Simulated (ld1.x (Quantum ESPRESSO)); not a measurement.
Building the PAW potential for plutonium (PBE, scalar-relativistic).

ld1.x (Quantum ESPRESSO) 7.5 input, shortened:

```
&input
   title='Pu', zed=94., rel=1, dft='PBE', iswitch=3,
   config='[Rn] 5f6 6d0 7s1.75 7p0'
 /
 &inputp
   pseudotype=3, lpaw=.true., tm=.true., lloc=-2, rcloc=2.30,
   nlcc=.true., new_core_ps=.true., rcore=1.20,
   which_augfun='PSQ', rmatch_augfun_nc=.true.
 /
8
6S  1  0   2.00   0.00  2.35  2.70  0.0
7S  2  0   1.75   0.00  2.35  2.70  0.0
6P  2  1   6.00   0.00  2.30  2.65  0.0
7P  3  1   0.00   0.00  2.30  2.65  0.0
6D  3  2   0.00   0.00  2.00  2.50  0.0
6D  3  2   0.00   5.05  2.00  2.50  0.0
5F  4  3   6.00   0.00  1.10  1.30  0.0
5F  4  3   0.00   4.00  1.10  1.30  0.0
 &test
   configts(1)='5f6 6s2 6p6 6d0 7s1.75 7p0'
 /
```

All-electron outer shells of the reference configuration (PBE, scalar-relativistic, ld1.x):

| shell | level (eV) | outermost node (bohr) | outermost maximum (bohr) |
| --- | --- | --- | --- |
| 5p | -224.42 | 0.39 | 0.67 |
| 5d | -107.39 | 0.41 | 0.76 |
| 6s | -50.46 | 0.75 | 1.29 |
| 6p | -23.83 | 0.85 | 1.56 |
| 7s | -5.06 | 1.69 | 3.43 |
| 5f | -3.40 | 0.42 | 0.99 |
| 6d | -2.59 | 1.03 | 2.45 |
| 7p | -1.91 | 2.18 | 4.92 |

(1) Is the overlap operator S = 1 + Σ q|β⟩⟨β| positive definite (Bessel basis up to 400 Ry)?

Answers

(1) No: its lowest eigenvalue is -0.459, in the s channel, so the generalised eigenproblem breaks down once the basis is large enough.

Its largest configuration-test error is +51 meV (5f6 6s2 6p6 6d0 7s1 7p0). Test run stopped at test 3 of 7 (negative rho).

The ghost test of this file was not conclusive. Its overlap operator is not positive definite in a basis up to 400 Ry (lowest eigenvalue s -0.46), so the file is unfit for use: the generalised eigenproblem breaks down once the basis is large enough, and its test numbers describe a broken file.

The run behind this needed 2.5 s (wall time) on one thread (processor not recorded).
